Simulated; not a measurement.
The fermium ion Fm+ inside a hard spherical wall (all orbitals vanish at R), configuration held at [Rn] 5f12 7s1 and not refilled when levels cross. Method: scalar-relativistic Kohn-Sham, PBE, spin-unpolarised, spherical densities, point nucleus; computed with a radial shooting solver on a logarithmic mesh with Libxc functionals. Eigenvalues in eV, with the zero of energy where the potential of the charges vanishes at infinity; a dash marks a level that is unbound or too diffuse for the functional's potential to be trusted. A positive occupied level is held by the wall or, in an anion where self-interaction has pushed it up, behind a barrier. The pressure on the wall is -dE/dV.

R (bohr),E (hartree),kinetic (hartree),e(6s),e(6p),e(5f),e(7s),"e(6d, empty)","e(7p, empty)",pressure (GPa)
free,-34733.4039,42689.775,-66.940,-31.753,-11.798,-9.569,-6.219,-5.140,0
20,-34733.4039,42689.775,-66.940,-31.753,-11.798,-9.569,-6.219,-5.140,< 0.0001
12,-34733.4039,42689.775,-66.939,-31.752,-11.797,-9.568,-6.218,-5.122,0.000225
10,-34733.4037,42689.778,-66.928,-31.742,-11.786,-9.557,-6.202,-5.031,0.00529
8,-34733.4015,42689.801,-66.836,-31.652,-11.695,-9.443,-6.077,-4.538,0.110
4,-34733.0433,42691.729,-63.344,-28.411,-8.056,-0.039,-0.251,13.615,77.5
2.5,-34728.0971,42714.805,-44.345,-6.889,13.651,66.572,34.321,105.34,4330
2,-34716.2275,42763.404,-14.900,31.463,44.125,171.49,89.542,232.92,25500

Timing: 8 timed runs behind this took 0.24 to 0.3 s of wall time each (median 0.27 s), on one thread (processor not recorded).
